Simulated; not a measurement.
The numbers below are computed, except where a source is named.
Minus the highest occupied eigenvalue as an estimate of the ionisation energy, At to At19+. The LB94 potential has the -1/r tail that LDA and GGA lack but no energy functional. Level of theory: scalar-relativistic Kohn-Sham, LB94 model potential, spin-polarised, spherical densities, finite nucleus; open shells are filled with parallel spins first (spin-orbit coupling, left out, can overturn this in heavy ions); Fermi nuclear charge, rms radius 5.5391 fm (a radial shooting solver on a logarithmic mesh with Libxc functionals).

\begin{tabular}{lrrrrrr}
species & configuration & HOMO & -e(HOMO) (eV) & <r> (bohr) & IE, NIST (eV) & kind \\ \hline
At & [Hg] 6p5 & 6p down & 11.048 & 2.56 & 9.318 & exp. \\
At+ & [Hg] 6p4 & 6p down & 19.588 & 2.40 & 17.88 & semi-emp. \\
At2+ & [Hg] 6p3 & 6p up & 29.084 & 2.33 & 26.58 & semi-emp. \\
At3+ & [Hg] 6p2 & 6p up & 38.924 & 2.23 & 39.650 & semi-emp. \\
At4+ & [Hg] 6p1 & 6p up & 49.446 & 2.14 & 50.390 & semi-emp. \\
At5+ & [Hg] & 6s & 78.222 & 1.75 & 72 & theory \\
At6+ & [Xe] 4f14 5d10 6s1 & 6s up & 91.670 & 1.71 & 85 & theory \\
At7+ & [Xe] 4f14 5d10 & 5d & 133.89 & 1.09 & 130 & theory \\
At8+ & [Xe] 4f14 5d9 & 5d down & 153.80 & 1.06 & 149 & theory \\
At9+ & [Xe] 4f14 5d8 & 5d down & 174.37 & 1.04 & 169 & theory \\
At10+ & [Xe] 4f14 5d7 & 5d down & 195.58 & 1.03 & 192 & theory \\
At11+ & [Xe] 4f14 5d6 & 5d down & 217.45 & 1.01 & 212 & theory \\
At12+ & [Xe] 4f14 5d5 & 5d up & 241.53 & 0.996 & 236 & theory \\
At13+ & [Xe] 4f14 5d4 & 5d up & 264.32 & 0.980 & 263 & theory \\
At14+ & [Xe] 4f14 5d3 & 5d up & 287.64 & 0.965 & 287 & theory \\
At15+ & [Xe] 4f14 5d2 & 5d up & 311.49 & 0.950 & 311 & theory \\
At16+ & [Xe] 4f14 5d1 & 5d up & 335.90 & 0.936 & 335 & theory \\
At17+ & [Xe] 4f14 & 5p & 452.40 & 0.822 & 452 & theory \\
At18+ & [Kr] 4d10 4f14 5s2 5p5 & 5p down & 480.39 & 0.813 & 481 & theory \\
At19+ & [Kr] 4d10 4f14 5s2 5p4 & 5p down & 508.96 & 0.804 & 510 & theory \\
\end{tabular}

Reference values: NIST Atomic Spectra Database (exp. = measured, semi-emp. = semi-empirical, theory = theoretical value adopted there). Open shells are spherical and high-spin; term and fine-structure splittings are not resolved. Spin-orbit splitting is averaged out at the scalar-relativistic level.

Time and hardware: 20 timed runs behind this took 0.24 to 3.1 s of wall time each (median 0.25 s), on one thread (processor not recorded).
